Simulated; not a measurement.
cis-Ni(NCS)2(en)2 (C₆H₁₆N₆NiS₂), 31 atoms. Hardware: 2 threads of AMD EPYC 7R13 on a shared host and a share (18 GiB) of an NVIDIA H100 80GB HBM3.

Correlated methods freeze 27 core orbitals; core or outer-core shells of Ni are correlated, in sets that lack core-valence functions. Single mean-field runs in def2-TZVP are fitted with def2-universal-jkfit.

**Question.** How many basis functions does each of these runs have, and roughly what does it cost? PBE0-D4/def2-SVP, charge 0 triplet, energy with a search over starts; r2SCAN-D4/def2-TZVP, charge 0 triplet, energy, from earlier orbitals; PBE-D4/def2-SVP, charge 0 triplet, energy, from earlier orbitals; B3LYP-D4/def2-TZVP, charge 0 triplet, energy, from earlier orbitals; PBE0-D4/def2-SVP, charge 0 triplet, energy, from earlier orbitals; PBE-D4/def2-SVP, charge 0 triplet, relaxation, 13 steps; PBE-D4/def2-TZVP, charge 0 triplet, energy and forces, from earlier orbitals; RPA@PBE/def2-SVP, charge 0 triplet, energy, from earlier orbitals; MP2/def2-SVP, charge 0 triplet, energy, from earlier orbitals; PBE0-D4/def2-TZVP, charge 0 triplet, energy, from earlier orbitals; HF/STO-3G, charge 0 triplet, energy.

**Answer.** Other jobs shared the machine, so times can vary by a factor of up to 3.

```
                                                                         run  functions  fitting or Cholesky vectors  wall time  peak host memory (GiB)
                                         HF/STO-3G, charge 0 triplet, energy        112                         1464      4.8 s                    0.76
            PBE-D4/def2-SVP, charge 0 triplet, energy, from earlier orbitals        315                         3710        7 s                     1.1
               MP2/def2-SVP, charge 0 triplet, energy, from earlier orbitals        315                         3222      8.5 s                    0.92
           RPA@PBE/def2-SVP, charge 0 triplet, energy, from earlier orbitals        315                         3222        9 s                     1.7
           PBE0-D4/def2-SVP, charge 0 triplet, energy, from earlier orbitals        315                         3222      9.5 s                       1
          PBE0-D4/def2-TZVP, charge 0 triplet, energy, from earlier orbitals        587                         1720       10 s                     1.1
PBE-D4/def2-TZVP, charge 0 triplet, energy and forces, from earlier orbitals        587                         1720       11 s                     1.1
         B3LYP-D4/def2-TZVP, charge 0 triplet, energy, from earlier orbitals        587                         1720       11 s                     1.1
        r2SCAN-D4/def2-TZVP, charge 0 triplet, energy, from earlier orbitals        587                         1720       15 s                     1.3
        PBE0-D4/def2-SVP, charge 0 triplet, energy with a search over starts        315                         3222       20 s                       1
                     PBE-D4/def2-SVP, charge 0 triplet, relaxation, 13 steps        315                         3710       47 s                       1
```
